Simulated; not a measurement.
**Nudged elastic band run: CH7FSn**

Input:

```yaml
crystal:
  periodic: [false, false, false]
  atoms:
    - { symbol: Sn, position_ang: [0.175371, 0.018, -0.248215] }
    - { symbol: H, position_ang: [-0.383339, -0.38235, 1.348291] }
    - { symbol: H, position_ang: [1.866788, 0.273116, -0.114909] }
    - { symbol: C, position_ang: [-0.859175, 1.787234, -0.943839] }
    - { symbol: H, position_ang: [-1.943104, 1.610018, -0.942654] }
    - { symbol: H, position_ang: [-0.63562, 2.635669, -0.283731] }
    - { symbol: H, position_ang: [-0.535575, 2.032136, -1.964277] }
    - { symbol: H, position_ang: [-0.142848, -1.342464, -1.242291] }
    - { symbol: F, position_ang: [-2.632509, 0.014447, 2.538204] }
    - { symbol: H, position_ang: [-1.806289, -0.140305, 2.12792] }
basis:
  gaussian: { orbitals: def2-SVPD }
hamiltonian:
  xc: b3lyp
neb:
  order_check: false
  images: 7
  f_tol: 0.05
  max_iterations: 60
  final_atoms:
    - { symbol: Sn, position_ang: [-0.24061369, -0.28652937, -0.58240569] }
    - { symbol: H, position_ang: [-0.77226293, 1.12792497, 3.08687758] }
    - { symbol: H, position_ang: [1.27950769, -0.38739039, 0.20403349] }
    - { symbol: C, position_ang: [-0.95050551, 1.71149522, -0.95063131] }
    - { symbol: H, position_ang: [-1.97577729, 1.66456938, -1.33983892] }
    - { symbol: H, position_ang: [-0.9456761, 2.27272078, -0.00730821] }
    - { symbol: H, position_ang: [-0.3066808, 2.22256871, -1.67962893] }
    - { symbol: H, position_ang: [-0.38856124, -1.36799653, -1.90527539] }
    - { symbol: F, position_ang: [-1.51499839, -1.00492748, 0.75440106] }
    - { symbol: H, position_ang: [-1.08073175, 0.55306572, 2.69427533] }
  initial_path:
    images:
      - { positions_ang: [[0.175371, 0.018, -0.248215], [-0.383339, -0.38235, 1.348291], [1.866788, 0.273116, -0.114909], [-0.859175, 1.787234, -0.943839], [-1.943104, 1.610018, -0.942654], [-0.63562, 2.635669, -0.283731], [-0.535575, 2.032136, -1.964277], [-0.142848, -1.342464, -1.242291], [-2.632509, 0.014447, 2.538204], [-1.806289, -0.140305, 2.12792]] }
      - { positions_ang: [[0.13266682, 0.01456973, -0.17938403], [-0.31160509, -0.29088584, 1.53985968], [1.81793976, 0.2097037, -0.20423948], [-0.89017393, 1.7803906, -0.88789522], [-1.96263876, 1.5831774, -0.96134705], [-0.72863828, 2.6109547, -0.19468876], [-0.50963571, 2.06120737, -1.87359312], [-0.30142437, -1.36044259, -1.08294838], [-2.4957198, 0.00724636, 2.05637323], [-1.64707064, -0.11042043, 2.06236212]] }
      - { positions_ang: [[0.08996263, 0.01113946, -0.11055306], [-0.23987117, -0.19942169, 1.73142836], [1.76909151, 0.14629139, -0.29356995], [-0.92117287, 1.7735472, -0.83195144], [-1.98217351, 1.55633679, -0.9800401], [-0.82165656, 2.58624041, -0.10564653], [-0.48369643, 2.09027874, -1.78290923], [-0.46000073, -1.37842118, -0.92360576], [-2.35893061, 4.573e-05, 1.57454247], [-1.48785227, -0.08053586, 1.99680424]] }
      - { positions_ang: [[0.04725845, 0.00770919, -0.04172209], [-0.16813726, -0.10795753, 1.92299705], [1.72024327, 0.08287909, -0.38290043], [-0.9521718, 1.7667038, -0.77600766], [-2.00170827, 1.52949619, -0.99873315], [-0.91467483, 2.56152611, -0.01660429], [-0.45775714, 2.11935012, -1.69222535], [-0.6185771, -1.39639977, -0.76426314], [-2.22214141, -0.00715491, 1.0927117], [-1.32863391, -0.05065129, 1.93124636]] }
      - { positions_ang: [[0.00455427, 0.00427893, 0.02710888], [-0.09640334, -0.01649338, 2.11456573], [1.67139502, 0.01946678, -0.4722309], [-0.98317074, 1.7598604, -0.72006387], [-2.02124302, 1.50265559, -1.0174262], [-1.00769311, 2.53681181, 0.07243795], [-0.43181785, 2.14842149, -1.60154146], [-0.77715347, -1.41437836, -0.60492053], [-2.08535221, -0.01435554, 0.61088093], [-1.16941554, -0.02076672, 1.86568848]] }
      - { positions_ang: [[-0.05673772, -0.06842315, -0.12526976], [-0.26536824, 0.26961121, 2.35764369], [1.57342319, -0.08224751, -0.3031648], [-0.97500443, 1.7477691, -0.77770573], [-2.00987659, 1.54313403, -1.09802938], [-0.99218886, 2.47078905, 0.05250141], [-0.40053359, 2.16695829, -1.62106333], [-0.68000541, -1.4027829, -0.93000924], [-1.94276376, -0.26199853, 0.64676096], [-1.14724459, 0.12269139, 2.07283519]] }
      - { positions_ang: [[-0.11802971, -0.14112522, -0.2776484], [-0.43433314, 0.5557158, 2.60072165], [1.47545136, -0.1839618, -0.13409871], [-0.96683812, 1.73567781, -0.83534759], [-1.99851015, 1.58361248, -1.17863256], [-0.97668461, 2.40476629, 0.03256487], [-0.36924933, 2.1854951, -1.6405852], [-0.58285735, -1.39118745, -1.25509796], [-1.8001753, -0.50964151, 0.682641], [-1.12507365, 0.2661495, 2.27998191]] }
      - { positions_ang: [[-0.1793217, -0.21382729, -0.43002705], [-0.60329803, 0.84182038, 2.84379961], [1.37747952, -0.2856761, 0.03496739], [-0.95867181, 1.72358651, -0.89298945], [-1.98714372, 1.62409093, -1.25923574], [-0.96118035, 2.33874354, 0.01262833], [-0.33796507, 2.2040319, -1.66010707], [-0.4857093, -1.37959199, -1.58018668], [-1.65758685, -0.75728449, 0.71852103], [-1.1029027, 0.40960761, 2.48712862]] }
      - { positions_ang: [[-0.24061369, -0.28652937, -0.58240569], [-0.77226293, 1.12792497, 3.08687758], [1.27950769, -0.38739039, 0.20403349], [-0.95050551, 1.71149522, -0.95063131], [-1.97577729, 1.66456938, -1.33983892], [-0.9456761, 2.27272078, -0.00730821], [-0.3066808, 2.22256871, -1.67962893], [-0.38856124, -1.36799653, -1.90527539], [-1.51499839, -1.00492748, 0.75440106], [-1.08073175, 0.55306572, 2.69427533]] }
```

Run as:

```bash
$ dft run input.yaml --threads 4 --pin off --max-ram 5120MiB --backend cpu --events-out ev --progress --plain --runs-dir out
```

Output, in part (warnings, iteration lines, the closing report on the highest movable image, with atoms numbered from 0):

```
NEB end point (image 0): max|allowed force component| = 2.231e-2 eV/Å (the criterion of neb.relax_end_points is 1.000e-2)
NEB end point (image 8): max|allowed force component| = 1.608e-2 eV/Å (the criterion of neb.relax_end_points is 1.000e-2)
NEB iter   1: max|band force component| = 6.040e0 eV/Å  barrier→ = 2.8471 eV  barrier← = 3.0491 eV  Δτ_max = 0.2000 Å  (223 SCF iters)
NEB iter   2: max|band force component| = 2.130e0 eV/Å  barrier→ = 1.7118 eV  barrier← = 1.9138 eV  Δτ_max = 0.2000 Å  (203 SCF iters)
NEB iter   3: max|band force component| = 1.568e0 eV/Å  barrier→ = 1.3582 eV  barrier← = 1.5602 eV  Δτ_max = 0.2000 Å  (196 SCF iters)
NEB iter   4: max|band force component| = 1.509e0 eV/Å  barrier→ = 1.2066 eV  barrier← = 1.4086 eV  Δτ_max = 0.2000 Å  (197 SCF iters)
NEB iter   5: max|band force component| = 7.316e-1 eV/Å  barrier→ = 0.9804 eV  barrier← = 1.1824 eV  Δτ_max = 0.1995 Å  (196 SCF iters)
NEB iter   6: max|band force component| = 1.323e0 eV/Å  barrier→ = 1.0268 eV  barrier← = 1.2288 eV  Δτ_max = 0.1005 Å  (195 SCF iters)
NEB iter   7: max|band force component| = 7.566e-1 eV/Å  barrier→ = 1.0925 eV  barrier← = 1.2945 eV  CI = image 3  Δτ_max = 0.1979 Å  (192 SCF iters)
NEB iter   8: max|band force component| = 1.083e0 eV/Å  barrier→ = 1.2860 eV  barrier← = 1.4880 eV  CI = image 3  Δτ_max = 0.1981 Å  (196 SCF iters)
NEB iter   9: max|band force component| = 1.075e0 eV/Å  barrier→ = 1.3616 eV  barrier← = 1.5636 eV  CI = image 3  Δτ_max = 0.0992 Å  (199 SCF iters)
NEB iter  10: max|band force component| = 5.217e-1 eV/Å  barrier→ = 1.2928 eV  barrier← = 1.4948 eV  CI = image 3  Δτ_max = 0.2000 Å  (182 SCF iters)
NEB iter  11: max|band force component| = 5.906e-1 eV/Å  barrier→ = 1.2432 eV  barrier← = 1.4452 eV  CI = image 3  Δτ_max = 0.1003 Å  (192 SCF iters)
NEB iter  12: max|band force component| = 4.017e-1 eV/Å  barrier→ = 1.2425 eV  barrier← = 1.4445 eV  CI = image 3  Δτ_max = 0.0631 Å  (187 SCF iters)
NEB iter  13: max|band force component| = 9.824e-2 eV/Å  barrier→ = 1.2407 eV  barrier← = 1.4427 eV  CI = image 3  Δτ_max = 0.1050 Å  (182 SCF iters)
NEB iter  14: max|band force component| = 4.926e0 eV/Å  barrier→ = 1.2400 eV  barrier← = 1.4420 eV  CI = image 3  Δτ_max = 0.0501 Å  (188 SCF iters)
NEB iter  15: max|band force component| = 1.709e0 eV/Å  barrier→ = 1.2365 eV  barrier← = 1.4385 eV  CI = image 3  Δτ_max = 0.1002 Å  (184 SCF iters)
NEB iter  16: max|band force component| = 6.107e-1 eV/Å  barrier→ = 1.2358 eV  barrier← = 1.4378 eV  CI = image 3  Δτ_max = 0.1912 Å  (182 SCF iters)
NEB iter  17: max|band force component| = 5.869e-1 eV/Å  barrier→ = 1.2350 eV  barrier← = 1.4370 eV  CI = image 3  Δτ_max = 0.1027 Å  (188 SCF iters)
NEB iter  18: max|band force component| = 9.194e-1 eV/Å  barrier→ = 1.2346 eV  barrier← = 1.4366 eV  CI = image 3  Δτ_max = 0.0495 Å  (192 SCF iters)
NEB iter  19: max|band force component| = 3.512e-1 eV/Å  barrier→ = 1.2344 eV  barrier← = 1.4364 eV  CI = image 3  Δτ_max = 0.0967 Å  (184 SCF iters)
NEB iter  20: max|band force component| = 1.508e0 eV/Å  barrier→ = 1.2344 eV  barrier← = 1.4364 eV  CI = image 3  Δτ_max = 0.0501 Å  (189 SCF iters)
NEB iter  21: max|band force component| = 3.169e-1 eV/Å  barrier→ = 1.2344 eV  barrier← = 1.4364 eV  CI = image 3  Δτ_max = 0.1002 Å  (188 SCF iters)
NEB iter  22: max|band force component| = 3.340e-1 eV/Å  barrier→ = 1.2343 eV  barrier← = 1.4363 eV  CI = image 3  Δτ_max = 0.0505 Å  (172 SCF iters)
NEB iter  23: max|band force component| = 1.339e0 eV/Å  barrier→ = 1.2343 eV  barrier← = 1.4363 eV  CI = image 3  Δτ_max = 0.0251 Å  (170 SCF iters)
NEB iter  24: max|band force component| = 1.538e-1 eV/Å  barrier→ = 1.2343 eV  barrier← = 1.4363 eV  CI = image 3  Δτ_max = 0.0496 Å  (147 SCF iters)
NEB iter  25: max|band force component| = 7.017e-2 eV/Å  barrier→ = 1.2343 eV  barrier← = 1.4363 eV  CI = image 3  Δτ_max = 0.0300 Å  (148 SCF iters)
NEB iter  26: max|band force component| = 7.597e-2 eV/Å  barrier→ = 1.2343 eV  barrier← = 1.4363 eV  CI = image 3  Δτ_max = 0.0150 Å  (145 SCF iters)
NEB iter  27: max|band force component| = 1.726e-1 eV/Å  barrier→ = 1.2343 eV  barrier← = 1.4363 eV  CI = image 3  Δτ_max = 0.0075 Å  (140 SCF iters)
NEB iter  28: max|band force component| = 5.834e-2 eV/Å  barrier→ = 1.2343 eV  barrier← = 1.4363 eV  CI = image 3  Δτ_max = 0.0150 Å  (140 SCF iters)
NEB iter  29: max|band force component| = 4.634e-2 eV/Å  barrier→ = 1.2343 eV  barrier← = 1.4363 eV  CI = image 3  Δτ_max = 0.0000 Å  (316 SCF iters)
Total energy: -9697.17988514 eV, -356.3647877941 hartree
Atom 0 at    -0.215908    -0.003656    -0.104665 Å, force    -0.000287     0.000095    -0.000011 eV/Å
Atom 1 at    -0.098837    -0.094296     1.952290 Å, force    -0.000153     0.000080     0.000054 eV/Å
Atom 2 at     1.511496     0.052698     0.037874 Å, force     0.000101    -0.000052     0.000031 eV/Å
Atom 3 at    -0.978076     1.858615    -0.863004 Å, force     0.000291    -0.000026     0.000181 eV/Å
Atom 4 at    -2.039587     1.735786    -1.108435 Å, force    -0.000009     0.000063    -0.000064 eV/Å
Atom 5 at    -0.874717     2.628541    -0.087383 Å, force    -0.000059    -0.000096    -0.000187 eV/Å
Atom 6 at    -0.410580     2.162743    -1.752840 Å, force    -0.000129     0.000041     0.000107 eV/Å
Atom 7 at    -0.659946    -1.483243    -0.837374 Å, force    -0.000061    -0.000033    -0.000052 eV/Å
Atom 8 at    -2.100379    -0.196050     1.183560 Å, force     0.000101    -0.000184    -0.000062 eV/Å
Atom 9 at    -1.029766    -0.155637     1.854476 Å, force     0.000206     0.000113     0.000002 eV/Å
Dipole moment:     0.413946     0.215113    -0.381674 e Å
```

The run converged. A vibrational analysis at the climbing image gives one clearly imaginary mode, 1042i cm⁻¹: a first-order saddle point. The orbitals stay closed-shell, which can raise the energy where a bond breaks towards radicals; this wasn't checked here.

Final band (atoms are numbered from 1 in the order of the input):

```
image  path coordinate (Å)  energy (kJ/mol)  Sn1–H2 (Å)  F9–H10 (Å)  Sn1–F9 (Å)
    0                 0.00              0.0        1.74        0.94        3.96
    1                 0.83              1.6        1.75        0.94        3.59
    2                 1.65             21.0        1.77        0.95        2.90
    3                 2.48            119.1        2.06        1.26        2.29
    4                 3.33             32.1        2.63        1.81        2.02
    5                 4.17            -10.4        3.27        2.14        1.99
    6                 5.02            -18.9        3.99        2.43        1.98
    7                 5.87            -19.4        4.23        2.45        1.98
    8                 6.71            -19.5        3.97        2.53        1.98
```

The run took 3.2 min on 4 threads of AMD EPYC 9R45 96-Core Processor (Zen 5), with other jobs on the host, peak memory 0.41 GiB.
